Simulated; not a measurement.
Am XXXVII, configuration [Kr] 4d10 4f13.

All-electron calculation, scalar-relativistic Kohn-Sham, PBEsol, spin-polarised, spherical densities, finite nucleus; open shells are filled with parallel spins first (spin-orbit coupling, left out, can overturn this in heavy ions); Fermi nuclear charge, rms radius 5.9048 fm. Program: a radial shooting solver on a logarithmic mesh with Libxc functionals.

Energy parts (Ry):
part                        energy
total                  -59413.8941
kinetic                 70939.0575
electron-nucleus      -145965.5027
Hartree                 16504.8103
exchange-correlation     -892.2592

Orbitals (lengths in bohr, moments of r in powers of bohr):
orbital  occ.  eigenvalue (Ry)      <r>  <1/r>      <r^2>
1s down     1        -9303.348  0.01302  129.9  0.0002391
1s up       1        -9303.348  0.01302  129.9  0.0002391
2s up       1        -1832.529  0.05459  30.67   0.003552
2s down     1        -1832.524  0.05459  30.67   0.003552
2p up       3        -1521.978  0.05129  25.18   0.003228
2p down     3        -1521.974  0.05129  25.18   0.003228
3s up       1        -530.9092   0.1407  11.30    0.02268
3s down     1        -530.8116   0.1407  11.30    0.02268
3p up       3        -445.1964   0.1455  9.763    0.02458
3p down     3        -445.0921   0.1455  9.765    0.02457
3d up       5        -374.5277   0.1324  9.026    0.02048
3d down     5        -374.4459   0.1324  9.028    0.02047
4s up       1        -197.7288   0.3000  5.013     0.1014
4s down     1        -197.5868   0.3001  5.012     0.1015
4p up       3        -169.1855   0.3222  4.402     0.1176
4p down     3        -169.0537   0.3223  4.401     0.1177
4d up       5        -141.9524   0.3297  4.012     0.1246
4d down     5        -141.8224   0.3299  4.010     0.1246
4f up       7        -114.0560   0.3153  3.710     0.1143
4f down     6        -113.9074   0.3154  3.709     0.1144

The highest occupied level is 4f down at -1549.8 eV. The electron density at the nucleus is 8.722e+06 e/bohr^3 (large components only). The spin density at the nucleus is -22.06 e/bohr^3 (1s 0.04, 2s -5.17, 3s -39.38, 4s 22.45). For comparison, the ionisation energy in NIST's Atomic Spectra Database is 1490 eV (theoretical). In exact Kohn-Sham theory the highest level is minus the ionisation energy; the functional's error, spin-orbit coupling or QED terms that a run lacks, the filling of open shells and the uncertainty of a tabulated value can all part the two. Summed over all electrons, <r^2> = 4.066 bohr^2, which gives a Langevin (diamagnetic) susceptibility term of -3.22 x 10^-6 cm^3/mol.

The run behind this needed 0.19 s of wall time on one thread (processor not recorded).
